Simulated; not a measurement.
Results at the PBE0-D4/def2-TZVP geometry: zero-point energy (PBE0-D4/def2-TZVP) 254.7 kJ/mol; size of the dipole moment (PBE/def2-TZVPP) 1.62 D; LUMO energy (PBE/def2-TZVPP) -2.39 eV.

Each molecule was computed in one conformer, which needn't be the lowest.

(1) Which molecule gave them?
A. `[I][Al]1[CH2][GeH2]1`
B. `[CH3][Zn][CH]1B[SiH2]1`
C. `C=N[CH](O)[GeH3]`
D. `CC(Cl)[CH2][AlH2]`

Results:

(1) D. The others give `[I][Al]1[CH2][GeH2]1`: 107.9, 0.48, -2.60; `[CH3][Zn][CH]1B[SiH2]1`: 209.0, 1.63, -2.09; `C=N[CH](O)[GeH3]`: 225.9, 1.53, -1.97.

Wall-clock times of runs on species here: PBE0-D4/def2-TZVP vibrational analysis (4 runs), 2.4 to 2.9 min each. They ran on 4 threads of Intel Xeon Platinum 8488C or Intel Xeon Platinum 8581C (where recorded). Some shared hosts; development build.
